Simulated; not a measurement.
Relaxation path of Al(Me)2(OiPr) (intended: SMILES CC(C)[O][Al]([CH3])[CH3]) (flat 2D drawing taken as the geometry; pre-relaxed with GFN2-xTB). Method: PBE0/def2-SVP, restricted.

SMILES: C.[CH3][Al]([CH3])[O]C=C
```xyz
20

Al    -1.3598     0.6691     0.1338
C     -1.5282    -0.7272     1.5495
H     -1.3479    -1.7353     1.1665
H     -2.5294    -0.7289     1.9841
H     -0.8154    -0.5758     2.3652
C      1.9839    -2.0781     0.7859
H      2.9475    -1.8161     0.3687
H      2.0766    -2.2026     1.8571
H      1.6400    -3.0045     0.3439
O      0.1644     1.1107    -0.3733
C      1.3923     1.3946    -0.8327
C      2.0246     0.6862    -1.7522
C     -2.8622     1.6544    -0.7390
H      1.8421     2.2739    -0.3807
H      1.5711    -0.1845    -2.1936
H      3.0079     0.9612    -2.0837
H      1.2743    -1.2881     0.5715
H     -3.8442     1.2903    -0.4330
H     -2.8282     2.7236    -0.5088
H     -2.8092     1.5770    -1.8291
```
Charge 0, spin multiplicity 1.

Energy above the end point at the optimiser's evaluations (trial steps that it rejected included):

(evaluation, kcal/mol): (1, 5.38); (7, 2.47); (13, 2.51); (19, 1.77); (25, 1.28); (32, 1.16); (38, 1.11); (44, 1.09); (50, 1.06); (56, 1.03); (62, 0.91); (68, 0.47); (74, 0.18); (80, 0.11); (86, 0.07); (93, 0.03); (99, 0.02); (105, 0.04); (111, 0.01); (117, 0.00)

Distances along the way (Å):

```
evaluation  H9–H18  Al1–C6  C11–C13  C12–H17
----------  ------  ------  -------  -------
1             7.01    4.38     4.26     3.14
24            6.41    4.44     3.78     3.74
47            5.85    4.42     3.78     3.83
70            3.41    3.56     3.76     3.28
93            2.64    3.18     3.80     3.33
117           2.66    3.12     3.81     3.29
```

Outcome: it ends as a complex of C4H9AlO + CH4 (closest contact H9···H18 2.7 Å), SMILES C.C=C[O][Al]([CH3])[CH3]; not converged to a minimum (a soft mode at 24i cm⁻¹ is left) (C1). On the way the run lingered on a plateau 2.54 kcal/mol above its end. Distances between the pieces and their soft modes are only loosely converged. Another start of this set ends 21.7 kcal/mol lower at this level (the intended structure, SMILES CC(C)[O][Al]([CH3])[CH3]; C1).
